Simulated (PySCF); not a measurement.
CH₇PSi, singlet, geometry from GFN2-xTB.

Input for PySCF:
```python
from pyscf import gto, scf, cc

mol = gto.Mole()
mol.atom = '''
    Si   -0.541132   -0.037332    0.633470
    C    -1.789918    0.532496   -0.687770
    P     1.541799   -0.281247   -0.172799
    H    -0.461061    0.954090    1.711516
    H    -0.938192   -1.343057    1.170977
    H    -1.503137    1.489994   -1.115622
    H    -2.783482    0.644397   -0.264556
    H    -1.856666   -0.184347   -1.502531
    H     1.160432   -0.950434   -1.321133
    H     1.570470    0.935728   -0.828624
'''
mol.basis = 'cc-pvdz'
mol.charge = 0
mol.spin = 0
mol.verbose = 4
mol.max_memory = 1800
mol.build()

mf = scf.RHF(mol)
mf.kernel()

mycc = cc.CCSD(mf, frozen=11)
mycc.kernel()
print('E(CCSD) = %.10f' % mycc.e_tot)
```

Problem. What SCF-reference Mulliken (on the basis functions themselves) charges in atom order does CCSD/cc-pVDZ run with PySCF give?

Solution. Si1 0.48, C2 -0.29, P3 -0.08, H4 -0.11, H5 -0.11, H6 0.05, H7 0.05, H8 0.05, H9 -0.02, H10 -0.02

Problem. What is the computed number of basis functions (CCSD/cc-pVDZ)?

Solution. 85

Problem. Roughly what does it cost on one core?

Solution. very roughly 11 core-seconds.
